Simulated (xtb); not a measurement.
OSn, triplet, at a GFN2-xTB geometry (such geometries of metal compounds can be far from the true shape) (the triplet is an excited state: tin monoxide's ground state is a singlet, so both values below are for removing or adding an electron from the excited state).

xtb was given this input:
```
$ xtb mol.xyz --gfn 2 --uhf 2 --vipea --json

# file mol.xyz
2

Sn    -0.00000000    -0.00000000    -0.26410726
O      0.00000000     0.00000000     1.65067036
```

**Question.** What does this run give for the vertical ionisation energy (with the method's empirical shift), vertical electron affinity (with the method's empirical shift)?

**Answer.** 
```json
{
 "vertical ionisation energy (with the method's empirical shift)": "6.47 eV",
 "vertical electron affinity (with the method's empirical shift)": "2.47 eV"
}
```
